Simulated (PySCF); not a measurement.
Al₂F₂H₄O₄, neutral, multiplicity 1. Atoms are numbered in the order given.

```xyz
12

Al    -0.0036    -1.4009     0.0000
Al     0.0036     1.4009     0.0000
F      0.0000     0.0000    -1.1710
O      1.5330    -2.1046     0.0000
H      1.7043    -3.0460     0.0000
O     -1.4387    -2.2879     0.0000
H     -2.3399    -1.9672     0.0000
F      0.0000     0.0000     1.1710
O      1.4387     2.2879     0.0000
H      2.3399     1.9672     0.0000
O     -1.5330     2.1046     0.0000
H     -1.7043     3.0460     0.0000
```

Geometry: PBE0-D3(BJ)/def2-SVP. The isomer is the one that the SMILES or the coordinates give; other isomers of the formula were not compared. The values are those of a single conformer.

Method: HF/pcSseg-1 (PySCF).

GIAO shieldings, no solvent; atoms listed in one row are averaged. δ = σ(ref) − σ: ¹⁹F against CFCl3 (σ = 238.5 ppm); ¹⁷O against H2O (σ = 333.0 ppm); ¹H against TMS (σ = 31.99 ppm), references at their B3LYP-D3(BJ)/def2-TZVP geometries, non-relativistic.

Computed chemical shifts:
```csv
nucleus,atoms,count,δ (ppm)
¹⁹F,"F3, F8",2,-153.4
¹⁷O,"O4, O6, O9, O11",4,-13.5
¹H,"H7, H10",2,1.99
¹H,"H12, H5",2,1.91
```
